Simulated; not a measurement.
Species: Ge IV. Configuration: [Ar] 3d10 4s1 (the NIST ground configuration).

All-electron calculation, Dirac Kohn-Sham, PBE, spin-unpolarised, spherical densities, point nucleus. Program: a radial shooting solver on a logarithmic mesh with Libxc functionals.

Energy parts (hartree):
| part | energy |
|---|---|
| total | -2096.81287 |
| kinetic | 2141.31827 |
| electron-nucleus | -5024.32562 |
| Hartree | 864.94847 |
| exchange-correlation | -78.75398 |

Orbitals (lengths in bohr, moments of r in powers of bohr; <r^-3> diverges for s and p1/2; r(90%) holds 90 % of the orbital's charge):
orbital,occ.,eigenvalue (hartree),<r^-3>,r(90%)
1s1/2,2,-403.9684,-,0.0840
2s1/2,2,-51.64325,-,0.325
2p1/2,2,-46.07517,-,0.297
2p3/2,4,-44.90356,958.9,0.302
3s1/2,2,-7.43962,-,0.933
3p1/2,2,-5.60295,-,0.983
3p3/2,4,-5.44571,129.7,0.999
3d3/2,4,-2.33142,14.63,1.22
3d5/2,6,-2.30965,14.21,1.23
4s1/2,1,-1.48653,-,2.71

The highest occupied level is 4s1/2 at -40.451 eV. For comparison, the ionisation energy in NIST's Atomic Spectra Database is 45.716 eV (measured). In exact Kohn-Sham theory the highest level is minus the ionisation energy, but local and semilocal functionals leave it too shallow, through self-interaction and a potential that decays too fast; potentials with the right tail come closer. Summed over all electrons, <r^2> = 14.74 bohr^2, which gives a Langevin (diamagnetic) susceptibility term of -11.7 x 10^-6 cm^3/mol. The density falls to 0.001 e/bohr^3 at r = 3.04 bohr.

Beside tabulated values, note that spin-unpolarised runs miss the spin-polarisation part of the exchange energy of open shells.

The calculation behind this needed 0.1 s on one thread (processor not recorded).
